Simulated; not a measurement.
`C[SiH2]C(C)S` → `CCC[SiH2]S`  (isomerisation)

Calculated with an electronic-structure code (gas phase, PBE0-D4/def2-TZVP geometries, no zero-point term in ΔE). CCSD(T)/CBS is the MP2 limit (def2-TZVPP, def2-QZVPP) plus CCSD(T) − MP2 in def2-TZVPP, frozen cores. Functionals use def2-TZVPP. One conformer a species, not always the lowest.

`C[SiH2]C(C)S`:

```xyz
15

C     0.013   -0.652   -1.876
Si   -1.059    0.079   -0.535
C    -0.050    0.537    0.994
C     0.740   -0.637    1.557
S     1.142    1.854    0.575
H     0.828    0.030   -2.126
H     0.445   -1.605   -1.561
H    -0.575   -0.833   -2.779
H    -1.740    1.313   -1.021
H    -2.114   -0.898   -0.129
H    -0.720    0.921    1.769
H     0.064   -1.446    1.846
H     1.312   -0.345    2.442
H     1.445   -1.032    0.821
H     0.269    2.715    0.025
```

`CCC[SiH2]S`:

Cartesian coordinates in Å:
```
C 1.918 -0.321 1.080
C 0.549 0.183 0.651
C -0.076 -0.664 -0.454
Si -1.784 -0.107 -0.976
S -1.812 1.897 -1.738
H 2.614 -0.324 0.237
H 2.347 0.305 1.866
H 1.857 -1.344 1.461
H -0.119 0.207 1.520
H 0.638 1.219 0.306
H -0.161 -1.708 -0.127
H 0.570 -0.669 -1.339
H -2.293 -0.927 -2.106
H -2.721 -0.214 0.176
H -1.526 2.469 -0.556
```

Q: Is it downhill or uphill in electronic energy at CCSD(T)/CBS, and by how much? (Best estimate.)

A: the program gave: Downhill: ΔE = -67.5 kJ/mol.

Q: What do these levels give: PBE0-D4, B2PLYP, r2SCAN, HF/def2-TZVPP, CCSD/def2-TZVPP, SCS-MP2/def2-QZVPP? (An estimate is asked.)

A: Computed: PBE0-D4 -68.6, B2PLYP -69.6, r2SCAN -69.0, HF/def2-TZVPP -79.2, CCSD/def2-TZVPP -69.8, SCS-MP2/def2-QZVPP -68.0 kJ/mol.

Largest T1 diagnostic among the species: 0.010.

The D4 term adds +5.7 kJ/mol with B3LYP and +2.9 kJ/mol with PBE0; it sums over pairs of atoms, weighted by their polarisabilities, and B3LYP, whose exchange is more repulsive, gets the larger term. In def2-TZVPP, CCSD(T) changes the Hartree–Fock value by +11.6 kJ/mol (the triples alone add +2.3 kJ/mol) and MP2 changes it by +12.3 kJ/mol.

B3LYP here is the variant with VWN-RPA as its local correlation; programs differ in this.

Wall times of runs on species here (15 atoms): PBE0-D4/def2-TZVPP single point (2 runs), 2 to 2.9 s each; CCSD(T)/def2-TZVPP single point (2 runs), 4.2 to 5 s each; MP2/def2-QZVPP single point (2 runs), 4.8 to 6 s each; PBE0-D4/def2-TZVP relaxation (2 runs), 12 s each. They ran on one NVIDIA H100 GPU, with 2 threads of AMD EPYC 7R13. The hosts and some GPUs were shared, and the program was a development build.
